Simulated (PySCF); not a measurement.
C8H18N2.
Structure used (PBE0-D3(BJ)/def2-SVP), in Å, numbered top down from 1:
```xyz
28
C8H18N2 angstrom
C     -0.1860    1.3259   -2.8185
N     -0.9451    0.5655   -2.1215
N     -0.5336   -0.1023   -1.0559
C      0.7637    0.1608   -0.4776
C      1.8950   -0.6689   -1.0787
C      3.2537   -0.2885   -0.5157
C     -1.5867   -0.7478   -0.2469
C     -1.0248   -2.0215    0.3888
C     -2.0764    0.2208    0.8359
C     -2.7534   -1.1367   -1.1515
H     -0.6411    1.8227   -3.6797
H      0.8816    1.5063   -2.6270
H      0.7154   -0.0167    0.6071
H      0.9881    1.2395   -0.5913
H      1.6859   -1.7344   -0.8897
H      1.8890   -0.5509   -2.1744
H      4.0574   -0.9036   -0.9468
H      3.4948    0.7663   -0.7258
H      3.2863   -0.4198    0.5784
H     -1.8096   -2.5206    0.9761
H     -0.6789   -2.7208   -0.3872
H     -0.1862   -1.8207    1.0714
H     -1.2661    0.4980    1.5284
H     -2.4606    1.1408    0.3701
H     -2.8849   -0.2292    1.4322
H     -3.2365   -0.2548   -1.5879
H     -2.4067   -1.7721   -1.9793
H     -3.4944   -1.6980   -0.5627
```

All values: PBE0/pcSseg-1 (PySCF, non-relativistic), on one gas-phase PBE0-D3(BJ)/def2-SVP geometry that isn't relaxed in the solvent. The solvent is an IEF-PCM continuum (Bondi radii, 1.10 Å for H, scaled by 1.2). The model holds no explicit solvent molecules, cavitation or dispersion.

Gas phase at PBE0/pcSseg-1: HOMO -5.82 eV, LUMO 0.57 eV, dipole 1.86 D.

Q: What does the continuum do to the energy, the frontier levels and the dipole at PBE0/pcSseg-1 in cyclohexane and dimethylsulfoxide?

A: 
| solvent | ε | E(solvent) − E(gas) (kJ/mol) | polarisation term (kJ/mol) | distortion of the solute (kJ/mol) | HOMO (eV) | LUMO (eV) | dipole (D) |
| --- | --- | --- | --- | --- | --- | --- | --- |
| cyclohexane | 2.017 | -5.83 | -6.17 | 0.34 | -5.83 | 0.54 | 2.15 |
| dimethylsulfoxide | 46.83 | -16.49 | -19.75 | 3.26 | -5.91 | 0.42 | 2.77 |

Polarisation term: ½ Σ q·V over the induced surface charges. Distortion: the rise of the solute's own energy as its density leaves the gas-phase optimum. From cyclohexane to dimethylsulfoxide the lowering changes by a factor 2.83, Onsager's factor (ε − 1)/(2ε + 1) by 2.40 and ε itself by 23.2.

Q: Which radius a makes the point-dipole formula ΔE = −[(ε − 1)/(2ε + 1)]·μ²/a³ give the value in dimethylsulfoxide, with the gas-phase dipole?

A: μ = 0.731 au and |ΔE| = 0.00628 Eh give a = 1.83 Å; the farthest nucleus lies 4.29 Å from the centroid of the nuclei, so such a sphere wouldn't even hold the nuclei. The formula assumes a rigid point dipole at the centre of a sphere.

Q: Give the dipole vector in the frame of the coordinates (D, pointing from negative to positive charge), gas and dimethylsulfoxide.

A: Gas (1.04, -0.49, 1.46), solvent (1.50, -0.66, 2.23). Its length changes by +49 % and its direction by 2°.

Q: Which Hirshfeld charges (PBE0/pcSseg-1) respond most in cyclohexane (means over atoms taken as equivalent)?

A: 
```tsv
atoms	environment	gas (e)	solvent (e)	change
N2	C=N nitrogen	-0.077	-0.084	-0.007
C1	C=N carbon	-0.085	-0.089	-0.004
H12	hydrogen on a C=N carbon	+0.029	+0.031	+0.002
H13/H14	methylene hydrogen	+0.035	+0.037	+0.002
H17/H18/H19	methyl hydrogen	+0.040	+0.040	0.000
C8/C9/C10	methyl carbon	-0.123	-0.124	-0.001
C4	sp3 carbon bound to nitrogen	-0.023	-0.023	0.000
H20 (×9)	methyl hydrogen	+0.038	+0.038	0.000
```

Q: How do the nuclear quadrupole coupling constants eQVzz/h respond in cyclohexane?

A: 
```tsv
nucleus	Q (barn)	gas (MHz)	solvent (MHz)	η gas	η solvent
14N at N2	0.02044	-6.36	-6.33	0.10	0.10
14N at N3	0.02044	-6.23	-6.18	0.26	0.27
```

Time and hardware: 3 timed runs behind this (PBE0/pcSseg-1 NMR shielding; inputs of 28 atoms) took 57 s of wall time each, on one thread of AMD EPYC 9R45. The hosts were shared with other jobs.
